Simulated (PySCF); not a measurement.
C2H2Cl2, charge -1, doublet, at a GFN2-xTB geometry (a state made from the parent by changing its charge; the spin is typed, not shown lowest) (in this run its highest filled SCF level lies above zero, so its values depend strongly on the basis, on diffuse functions most of all). Base run: B3LYP/def2-SV(P) (PySCF).

PySCF was given this input:
```python
from pyscf import gto, scf, dft

mol = gto.Mole()
mol.atom = '''
    Cl    2.517382    0.383357    0.050845
    C     0.473157   -0.405193   -0.042985
    C    -0.471558    0.402854   -0.072443
    Cl   -2.518040   -0.382395   -0.003377
    H     0.665935   -1.447813   -0.018664
    H    -0.664351    1.445495   -0.095718
'''
mol.basis = 'def2-sv(p)'
mol.charge = -1
mol.spin = 1
mol.verbose = 4
mol.build()

mf = dft.UKS(mol)
mf.xc = 'b3lyp'
mf.kernel()
mf.analyze()
```

The base run was repeated with changes; each row names its change, and settings that it needs were set with it.

```json
[
 {"change": "base", "ΔE vs base (mEh)": "0.000", "fitting functions": "-"},
 {"change": "auxbasis = def2-universal-jfit", "ΔE vs base (mEh)": "836.4", "fitting functions": "222"},
 {"change": "auxbasis = def2-svp-ri", "ΔE vs base (mEh)": "-1252.7", "fitting functions": "248"},
 {"change": "auxbasis = even-tempered beta=1.6", "ΔE vs base (mEh)": "-0.022", "fitting functions": "852"},
 {"change": "auxbasis = default (with mf = mf.density_fit())", "ΔE vs base (mEh)": "-0.011", "fitting functions": "442"},
 {"change": "auxbasis = def2-universal-jkfit", "ΔE vs base (mEh)": "-0.011", "fitting functions": "442"},
 {"change": "auxbasis = cc-pvqz-jkfit", "ΔE vs base (mEh)": "-0.169", "fitting functions": "610"},
 {"change": "auxbasis = cc-pvtz-ri", "ΔE vs base (mEh)": "-21.427", "fitting functions": "466"},
 {"change": "auxbasis = cc-pvtz-jkfit", "ΔE vs base (mEh)": "-0.185", "fitting functions": "460"},
 {"change": "auxbasis = def2-tzvp-ri", "ΔE vs base (mEh)": "-48.762", "fitting functions": "408"}
]
```

A fitting set is made for a task (jfit for Coulomb, jkfit for Coulomb and exchange, ri for correlation) and for a family of orbital bases.

Open shells are given as the SCF converged; they aren't shown to be the lowest states, and a large step between rows can be another state.
